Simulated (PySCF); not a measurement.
Cl2Co, quartet, at a GFN2-xTB geometry (such geometries of metal compounds can be far from the true shape).

Input for PySCF:
```python
from pyscf import gto, scf, dft

mol = gto.Mole()
mol.atom = '''
    Co    0.00000000    0.00000000    0.00000000
    Cl   -0.00000000   -0.00000000   -1.94700374
    Cl    0.00000000    0.00000000    1.94700374
'''
mol.basis = '6-31g*'
mol.spin = 3
mol.verbose = 4
mol.build()

mf = dft.UKS(mol)
mf.xc = 'b3lyp'
mf.grids.atom_grid = (99, 590)
mf.grids.prune = None
mf.kernel()
```

Task: What does this run give for the total energy, nuclear repulsion energy, <S^2>?

Result: 
```
Property                          Value
------------------------  -------------
total energy              -2303.0822 Eh
nuclear repulsion energy    288.7775 Eh
<S^2>                             3.758
```

These values belong to the state on which the SCF converged, which isn't shown to be the lowest.

Task: Roughly what does it cost on one core?

Result: around 40 core-seconds (rough).
